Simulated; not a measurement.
`B[SiH](C)CF` + H₂ → `C[SiH2]CF` + BH₃  (hydrogenolysis of the Si–B bond)

Gas-phase electronic energies from the program, PBE0-D4/def2-TZVP geometries. CCSD(T)/CBS is the MP2 limit (def2-TZVPP, def2-QZVPP) plus CCSD(T) − MP2 in def2-TZVPP, frozen cores. This one scheme is used for every species. DFT in def2-TZVPP. One conformer a species, not always the lowest.

`B[SiH](C)CF`:

Z-matrix (Å, degrees):
```
Si
C 1 1.873
C 1 1.901 2 109.7
B 1 2.010 2 115.2 3 -126.1
H 1 1.501 2 110.1 3 115.8
H 2 1.093 1 110.3 3 59.9
H 2 1.092 1 110.9 3 179.5
H 2 1.092 1 111.3 3 -59.9
F 3 1.398 1 109.4 2 -64.9
H 3 1.095 1 111.6 2 175.8
H 3 1.095 1 112.2 2 54.5
H 4 1.197 1 122.3 2 -25.5
H 4 1.197 1 120.7 2 157.7
```

H₂:

```xyz
2

H    -0.249    0.183   -0.209
H     0.249   -0.183    0.209
```

`C[SiH2]CF`:

Z-matrix (Å, degrees):
```
C
Si 1 1.866
H 1 1.092 2 111.1
H 1 1.093 2 111.0 3 -120.4
H 1 1.092 2 110.1 3 119.9
C 2 1.896 1 110.5 3 -177.3
H 2 1.488 1 110.8 3 -56.7
H 2 1.491 1 111.4 3 64.3
F 6 1.395 2 110.1 1 56.9
H 6 1.096 2 111.3 1 -62.7
H 6 1.095 2 111.7 1 177.0
```

BH₃:

Cartesian coordinates in Å:
```
B 0.000 0.000 0.000
H 0.390 0.788 -0.807
H -0.729 0.354 0.876
H 0.339 -1.142 -0.069
```

| level | ΔE (kJ/mol) |
| --- | --- |
| BLYP-D4 | -33.5 |
| PBE0-D4 | -32.6 |

(1) What does CCSD(T)/CBS give? (Estimate.)

Largest T1 diagnostic among the species: 0.011.

## Answers

(1) Computed: -38.4 kJ/mol. The listed levels differ from it by 4.9, 5.8 kJ/mol.

From r2SCAN to r2SCAN0 (25 % exact exchange), in def2-TZVPP and without D4, ΔE moves by −5.3 kJ/mol. The D4 term adds +7.5 kJ/mol with B3LYP and +4.3 kJ/mol with PBE0; it sums over pairs of atoms, weighted by their polarisabilities, and B3LYP, whose exchange is more repulsive, gets the larger term. At CCSD(T), def2-SVP lies −6.8 kJ/mol from the extrapolated value and def2-TZVPP −2.0 kJ/mol.

B3LYP here is the variant with VWN-RPA as its local correlation; programs differ in this.

CCSD(T)/CBS has its own doubt, a few kJ/mol and more with outer-core shells, so smaller differences from it don't rank the levels.

Wall-clock times of runs on species here (2 to 13 atoms): BLYP-D4/def2-TZVPP single point (4 runs), 0.1 to 2.8 s each; PBE0-D4/def2-TZVPP single point (4 runs), 0.05 to 3.8 s each; CCSD(T)/def2-SVP single point (4 runs), 0.1 to 8 s each; PBE0-D4/def2-TZVP relaxation (4 runs), 0.15 to 51 s each; PBE0-D4/def2-TZVP vibrational analysis (4 runs), 0.15 s to 3.7 min each; CCSD(T)/def2-TZVPP single point (4 runs), 0.1 s to 8.8 min each. They ran on 2 to 4 threads of Arm Neoverse V1 (where recorded). Some hosts were shared, so the times are rough. The program was a development build.
